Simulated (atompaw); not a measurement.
LDA (PW92) PAW (atompaw) dataset for Er, scalar-relativistic all-electron reference.

Er (Z = 68), PAW, made with atompaw 4.2.0.5 (LDA (PW92), scalar-relativistic). Core [Kr], reference 4d10 4f12 5s2 5p6 5d0 6s0 6p0 (charge +2). Waves: 5s (bound): rc 2.05 bohr; 6s (bound, empty): rc 2.85 bohr; 5p (bound): rc 2.20 bohr; 6p (bound, empty): rc 2.85 bohr; 4d (bound): rc 0.60 bohr; 5d (bound, empty): rc 2.85 bohr; 4f (bound): rc 1.30 bohr; 4f channel at -0.7 Ry: rc 1.30 bohr. Local part: troulliermartins scheme with l = 4 at 1 Ry, radius 2.25 bohr. Core correction: smooth core density matched at 2.30 bohr. Augmentation charge: besselshape compensation charge, radius 2.70 bohr; PAW radius 2.85 bohr; waves and projectors: custom rrkj gramschmidtortho.

All-electron outer shells of the reference configuration (LDA (PW92), scalar-relativistic, ld1.x):

```json
{"shell": "4s", "level (eV)": "-439.31", "outermost node (bohr)": "0.27", "outermost maximum (bohr)": "0.47"}
{"shell": "4p", "level (eV)": "-328.28", "outermost node (bohr)": "0.27", "outermost maximum (bohr)": "0.49"}
{"shell": "4d", "level (eV)": "-179.57", "outermost node (bohr)": "0.25", "outermost maximum (bohr)": "0.51"}
{"shell": "5s", "level (eV)": "-66.60", "outermost node (bohr)": "0.60", "outermost maximum (bohr)": "1.11"}
{"shell": "5p", "level (eV)": "-41.02", "outermost node (bohr)": "0.65", "outermost maximum (bohr)": "1.28"}
{"shell": "4f", "level (eV)": "-17.75", "outermost node (bohr)": "–", "outermost maximum (bohr)": "0.51"}
{"shell": "6s", "level (eV)": "-14.88", "outermost node (bohr)": "1.50", "outermost maximum (bohr)": "2.91"}
{"shell": "5d", "level (eV)": "-13.66", "outermost node (bohr)": "0.73", "outermost maximum (bohr)": "1.90"}
{"shell": "6p", "level (eV)": "-10.14", "outermost node (bohr)": "1.80", "outermost maximum (bohr)": "3.64"}
```

What the tests gave:

```json
{"Cutoffs needed": "over 300 Ry and over 300 Ry (the cutoffs (Ry, on a coarse ladder) from which the occupation-weighted sum of valence levels, in a spherical-Bessel basis at the reference potential, stays within 10 and 1 mRy of its value at 400 Ry)", "Ghost test": "no extra level below or beside the all-electron valence levels (s, p, d, f tested) (spherical-Bessel basis up to 400 Ry, 20 bohr box)", "Lowest eigenvalue of the overlap operator": "0.36 (s channel)", "Overlap eigenvalues printed by atompaw (projector basis)": "0.245, 0.593, 0.932, 5.56, 23.9, 688, 5.56e+03, 1.23e+05", "Share of each valence orbital outside the PAW sphere": "5s 0 %, 6s 63 %, 5p 2 %, 6p 84 %, 4d 0 %, 5d 28 %, 4f 1 %"}
```

Generation and tests took about 15 s on one core of a shared server CPU.
